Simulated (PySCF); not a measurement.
CaF (SMILES [F][Ca+]), charge +1, singlet, at a GFN2-xTB geometry (such geometries of metal compounds can be far from the true shape), with bond 2-1 at 1.8 times its length.

PySCF was given this input:
```python
from pyscf import gto, scf, mcscf
import numpy

mol = gto.M(
    atom='''
Ca   -0.00000000   -0.00000000   -0.61305225
F     0.00000000    0.00000000    2.94265079
''',
    basis='6-31g',
    charge=1,
    verbose=4,
)

mf = scf.RHF(mol)
mf.kernel()
mc = mcscf.CASSCF(mf, 4, 6)
mc.fix_spin_(ss=0.0)
mc.kernel()
occ = numpy.linalg.eigvalsh(mc.fcisolver.make_rdm1(mc.ci, mc.ncas, mc.nelecas))[::-1]
ss = mc.fcisolver.spin_square(mc.ci, mc.ncas, mc.nelecas)[0]
print('natural occupations', occ.round(4), ' <S^2>', round(ss, 4))
```

Q: Predict the total energy from PySCF with CASSCF(6,4)/6-31G.

A: -775.8819 Eh

Q: What number of basis functions does CASSCF(6,4)/6-31G give?

A: 26

Q: What SCF-reference HOMO-LUMO gap does CASSCF(6,4)/6-31G give?

A: 5.20 eV

Q: What nuclear repulsion energy does CASSCF(6,4)/6-31G give?

A: 26.7885 Eh

Q: What is the computed SCF-reference Mulliken (on the basis functions themselves) charges in atom order (CASSCF(6,4)/6-31G)?

A: Ca1 1.66, F2 -0.66

Q: Estimate the natural occupations of the active orbitals that CASSCF(6,4)/6-31G returns for this input.

A: 2.00, 2.00, 1.30, 0.70
